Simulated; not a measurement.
trans-[Co(NCS)2(acac)2]- (C12H14CoN2O4S2⁻). Charge -1, multiplicity 5. Geometry PBE-D4/def2-SVP; atoms count from 1.

```
atom   x (Å)   y (Å)   z (Å)
 Co1   0.000  -0.001   0.005
  N2   0.114   0.875   1.764
  C3   0.218   1.422   2.823
  S4   0.356   2.163   4.259
  N5  -0.110  -0.875  -1.754
  C6  -0.202  -1.410  -2.819
  S7  -0.325  -2.136  -4.265
  O8  -2.059   0.191   0.029
  C9  -2.871  -0.648   0.523
 C10  -4.339  -0.255   0.428
 C11  -2.541  -1.883   1.138
 C12  -1.228  -2.396   1.305
 C13  -1.060  -3.746   1.988
 O14  -0.149  -1.842   0.937
 H15  -5.025  -1.017   0.845
 H16  -4.491   0.706   0.962
 H17  -4.596  -0.070  -0.636
 H18  -3.373  -2.496   1.516
 H19  -2.018  -4.196   2.310
 H20  -0.395  -3.625   2.868
 H21  -0.544  -4.440   1.294
 O22   2.060  -0.189  -0.019
 C23   2.871   0.649  -0.518
 C24   4.340   0.261  -0.419
 C25   2.538   1.880  -1.141
 C26   1.224   2.391  -1.305
 C27   1.051   3.734  -2.002
 O28   0.146   1.840  -0.927
 H29   5.021   1.015  -0.859
 H30   4.601   0.108   0.648
 H31   4.492  -0.713  -0.927
 H32   3.367   2.490  -1.524
 H33   2.010   4.196  -2.304
 H34   0.505   4.424  -1.327
 H35   0.412   3.594  -2.898
```

Single mean-field runs in def2-TZVP are fitted with def2-universal-jkfit. The name describes the singlet; other states may take another shape. At PBE0-D4/def2-TZVP a singlet of charge -1 lies 0.53 eV below the quintet, each at its own geometry.

Estimate the Mulliken populations of the heavy atoms from the PBE0/def2-TZVP orbitals of the program.


```tsv
atom	charge (e)	spin (α − β)	d electrons
Co1	0.30	3.16	7.08
N2	0.02	0.09	–
C3	0.07	0.00	–
S4	-0.34	0.11	–
N5	0.02	0.09	–
C6	0.07	0.00	–
S7	-0.34	0.11	–
O8	-0.37	0.10	–
C9	0.36	-0.01	–
C10	-0.40	0.01	–
C11	-0.42	0.03	–
C12	0.36	-0.01	–
C13	-0.40	0.01	–
O14	-0.37	0.10	–
O22	-0.37	0.10	–
C23	0.36	-0.01	–
C24	-0.40	0.01	–
C25	-0.42	0.03	–
C26	0.36	-0.01	–
C27	-0.40	0.01	–
O28	-0.37	0.10	–
```
Mulliken values depend strongly on the basis.

Where does the spin sit?

Summed by element: Co 3.16, N 0.18, C 0.05, S 0.23, O 0.39, H 0.00, of 4 unpaired in all. Largest on single atoms: Co1 3.16, S4 0.11, S7 0.11.

And the Mayer bond orders between heavy atoms (over 0.3)?

Co1–N2 0.83 (1.97 Å); Co1–N5 0.83 (1.97 Å); Co1–O8 0.48 (2.07 Å); Co1–O14 0.48 (2.07 Å); Co1–O22 0.48 (2.07 Å); Co1–O28 0.48 (2.07 Å); N2–C3 2.21 (1.20 Å); C3–S4 1.86 (1.62 Å); N5–C6 2.21 (1.20 Å); C6–S7 1.86 (1.62 Å); O8–C9 1.55 (1.27 Å); C9–C10 0.97 (1.52 Å); C9–C11 1.34 (1.42 Å); C11–C12 1.34 (1.42 Å); C12–C13 0.97 (1.52 Å); C12–O14 1.55 (1.27 Å); O22–C23 1.55 (1.27 Å); C23–C24 0.97 (1.52 Å); C23–C25 1.34 (1.42 Å); C25–C26 1.34 (1.42 Å); C26–C27 0.97 (1.52 Å); C26–O28 1.55 (1.27 Å).
